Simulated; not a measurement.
Pulling on the B1–H2 bond in BH6N (SMILES B.N) (multiplicity 1 held, fragments rigid). Energies count from the point at 1.208 Å.
Geometry at that point (charge 0, multiplicity 1):
```xyz
8

B      0.24111     0.71647     0.54143
H      1.06053     0.26654     1.30683
H      0.69017     1.54277    -0.21704
H     -0.78509     1.06009     1.07862
N     -0.18886    -0.56121    -0.42411
H     -0.58239    -1.31761     0.12826
H      0.61665    -0.92531    -0.92480
H     -0.88340    -0.28034    -1.11029
```

Signs of static correlation in cc-pVDZ, with CASSCF(2,2), from runs.

```json
[
 {"R (Å)": "0.967", "T1 of restricted CCSD": "0.008", "⟨S²⟩ of UHF": "0.000", "largest double amplitude of restricted CCSD": "0.035", "weight of the CASSCF reference in MRCISD": "0.908", "CASSCF natural occupations": "1.99 0.01"},
 {"R (Å)": "1.087", "T1 of restricted CCSD": "0.007", "⟨S²⟩ of UHF": "0.000", "largest double amplitude of restricted CCSD": "0.035", "weight of the CASSCF reference in MRCISD": "0.907", "CASSCF natural occupations": "1.99 0.01"},
 {"R (Å)": "1.208", "T1 of restricted CCSD": "0.007", "⟨S²⟩ of UHF": "0.000", "largest double amplitude of restricted CCSD": "0.035", "weight of the CASSCF reference in MRCISD": "0.907", "CASSCF natural occupations": "1.98 0.02"},
 {"R (Å)": "1.329", "T1 of restricted CCSD": "0.008", "⟨S²⟩ of UHF": "0.000", "largest double amplitude of restricted CCSD": "0.034", "weight of the CASSCF reference in MRCISD": "0.908", "CASSCF natural occupations": "1.98 0.02"},
 {"R (Å)": "1.450", "T1 of restricted CCSD": "0.008", "⟨S²⟩ of UHF": "0.000", "largest double amplitude of restricted CCSD": "___", "weight of the CASSCF reference in MRCISD": "0.908", "CASSCF natural occupations": "1.97 0.03"},
 {"R (Å)": "1.631", "T1 of restricted CCSD": "0.010", "⟨S²⟩ of UHF": "0.000", "largest double amplitude of restricted CCSD": "0.084", "weight of the CASSCF reference in MRCISD": "0.908", "CASSCF natural occupations": "1.95 0.05"},
 {"R (Å)": "1.812", "T1 of restricted CCSD": "0.013", "⟨S²⟩ of UHF": "0.000", "largest double amplitude of restricted CCSD": "0.070", "weight of the CASSCF reference in MRCISD": "0.909", "CASSCF natural occupations": "1.93 0.07"},
 {"R (Å)": "2.114", "T1 of restricted CCSD": "0.020", "⟨S²⟩ of UHF": "___", "largest double amplitude of restricted CCSD": "0.179", "weight of the CASSCF reference in MRCISD": "0.909", "CASSCF natural occupations": "1.89 0.11"},
 {"R (Å)": "2.416", "T1 of restricted CCSD": "0.031", "⟨S²⟩ of UHF": "0.617", "largest double amplitude of restricted CCSD": "0.238", "weight of the CASSCF reference in MRCISD": "0.909", "CASSCF natural occupations": "1.81 0.19"},
 {"R (Å)": "2.779", "T1 of restricted CCSD": "0.050", "⟨S²⟩ of UHF": "0.841", "largest double amplitude of restricted CCSD": "0.358", "weight of the CASSCF reference in MRCISD": "0.909", "CASSCF natural occupations": "1.68 0.32"},
 {"R (Å)": "3.262", "T1 of restricted CCSD": "0.083", "⟨S²⟩ of UHF": "0.954", "largest double amplitude of restricted CCSD": "0.546", "weight of the CASSCF reference in MRCISD": "0.910", "CASSCF natural occupations": "1.46 0.54"},
 {"R (Å)": "3.866", "T1 of restricted CCSD": "0.127", "⟨S²⟩ of UHF": "0.994", "largest double amplitude of restricted CCSD": "0.834", "weight of the CASSCF reference in MRCISD": "0.910", "CASSCF natural occupations": "1.23 0.77"}
]
```

**Question.** Complete the blanks.

**Answer.** 
- 1.450, largest double amplitude of restricted CCSD: 0.052
- 2.114, ⟨S²⟩ of UHF: 0.227

Doubts at one or more of the structures used: a restricted determinant that unrestricted orbitals would lower (R-CCSD(T)/cc-pVDZ); other coupled-cluster roots lie near (R-CCSD(T)/cc-pVDZ); T1 above 0.05 (R-CCSD(T)/cc-pVDZ, U-CCSD(T)/cc-pVDZ); a spin-contaminated determinant (U-CCSD(T)/cc-pVDZ).
